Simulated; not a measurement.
Pulling on the O3–H4 bond in H2OSn (SMILES [OH][SnH]) (multiplicity 1 held, fragments rigid). Energies count from the point at 0.963 Å.
Geometry at that point (charge 0, multiplicity 1):
```xyz
4

Sn    -0.184    -0.150     0.195
H     -1.455     0.015    -1.072
O      1.215     0.799    -0.869
H      0.926     1.103    -1.736
```

Restricted levels (R-, RO-) in cc, def2 and unpolarised 6-31G sets keep to the state of the molecule at rest. Active spaces are followed from a long bond inwards. Curves can end on different states.

Correlated levels freeze the cores. Filled d and f shells under p-block atoms count as core.

Programs: an electronic-structure code with Gaussian orbitals.  In def2 rows elements past Kr take small-core potentials, without spin–orbit coupling.

R-PBE/def2-TZVPP gives 565.4 kJ/mol for the energy at R = 3.082 Å.

How do the other levels lie against it? Give each less PBE: R-r2SCAN/def2-TZVPP, R-wB97X-V/def2-TZVPP, R-MP2/def2-TZVPP, R-CCSD(T)/def2-TZVPP, SC-NEVPT2 on CASSCF(4,3)/def2-TZVPP, FIC-MRCISD+Q on CASSCF(4,3)/def2-TZVPP.

R-r2SCAN/def2-TZVPP 49.8; R-wB97X-V/def2-TZVPP 185.9; R-MP2/def2-TZVPP 23.7; R-CCSD(T)/def2-TZVPP -129.3; SC-NEVPT2 on CASSCF(4,3)/def2-TZVPP -53.8; FIC-MRCISD+Q on CASSCF(4,3)/def2-TZVPP -81.5 kJ/mol. 3 of 6 lie above PBE; the widest gap is to R-wB97X-V/def2-TZVPP. On the last points of a bond-breaking curve restricted coupled cluster ends too high or turns over, so the R-CCSD(T) value, here below both multireference levels, shows a failure of the method and is not the bond's true energy.

Doubts at one or more of the structures used: a restricted determinant that unrestricted orbitals would lower (R-PBE/def2-TZVPP, R-r2SCAN/def2-TZVPP, R-wB97X-V/def2-TZVPP, R-MP2/def2-TZVPP, R-CCSD(T)/def2-TZVPP); other coupled-cluster roots lie near (R-CCSD(T)/def2-TZVPP); T1 above 0.05 (R-CCSD(T)/def2-TZVPP); active orbitals that take no part (SC-NEVPT2 on CASSCF(4,3)/def2-TZVPP, FIC-MRCISD+Q on CASSCF(4,3)/def2-TZVPP).
